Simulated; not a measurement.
The cluster GeC4⁺. The state is a doublet with charge 1. Geometry B3LYP-D4/def2-SVP; atoms count from 1.

Cartesian coordinates in Å:
```
Ge -0.004 -0.006 -0.019
C 0.482 0.445 1.645
C -0.462 -0.435 -1.602
C -0.823 -0.762 -2.809
C 0.807 0.758 2.786
```

Another isomer (doublet) lies 4.52 eV lower at PBE0-D4/def2-TZVP; other spin states weren't run for this one.

Q: Estimate the Mulliken populations from the PBE0/def2-TZVP orbitals of the program.

A: 
```
atom  charge (e)  spin (α − β)
 Ge1        1.70          0.03
  C2       -0.36         -0.22
  C3       -0.32         -0.03
  C4       -0.14         -0.03
  C5        0.12          1.27
```
Mulliken values depend strongly on the basis.

Q: Where does the spin sit?

A: Summed by element: Ge 0.03, C 0.97, of 1 unpaired in all. Largest on single atoms: C5 1.27, C2 -0.22, C4 -0.03.

Q: And the Mayer bond orders between heavy atoms (over 0.3)?

A: Ge1–C2 0.94 (1.79 Å); Ge1–C3 1.64 (1.70 Å); Ge1–C4 0.49 (3.00 Å); C2–C5 3.05 (1.23 Å); C3–C4 1.92 (1.30 Å).
